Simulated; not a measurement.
Computed with an electronic-structure code on PBE0-D4/def2-TZVP structures; ΔE is electronic, products minus reactants. CCSD(T)/CBS adds triple-zeta CCSD(T) − MP2 to the extrapolated MP2 energy (def2 sets, frozen cores). Functionals use def2-TZVPP.

`[SiH3]C1=CC1` → `C#CC[SiH3]`  (isomerisation)

```csv
level,ΔE (eV)
ωB97X-V,-0.55
MP2/def2-SVP,-0.59
CCSD/def2-SVP,-0.61
MP2/CBS(def2),-0.70
```

Q: What does CCSD(T)/CBS give? (Best estimate.)

A: The calculation gave: -0.70 eV. The listed levels differ from it by 0.15, 0.11, 0.09, 0.00 eV.

Largest T1 diagnostic among the species: 0.012.

Leaving LDA and LC-ωPBE aside and taking each functional with its dispersion term where it has one, the values, not all of them listed here, spread over 0.22 eV, from B2PLYP to PBE0-D4. LDA lies +0.06 eV from PBE without D4. In def2-TZVPP, CCSD(T) changes the Hartree–Fock value by +0.11 eV (the triples alone add +0.01 eV) and MP2 changes it by +0.11 eV. At CCSD(T), def2-SVP lies +0.11 eV from the extrapolated value and def2-TZVPP −0.00 eV.

CCSD(T)/CBS has its own doubt, a few kJ/mol and more with outer-core shells, so smaller differences from it don't rank the levels.

Wall times of runs on species here (10 atoms): LC-wPBE/def2-TZVPP single point (2 runs), 2.1 to 3.1 s each; PBE0-D4/def2-TZVP vibrational analysis (2 runs), 1.9 to 2.7 min each. They ran on 2 threads of AMD EPYC 9R14 or Arm Neoverse V1. The hosts were shared with other jobs. The program was a development build.
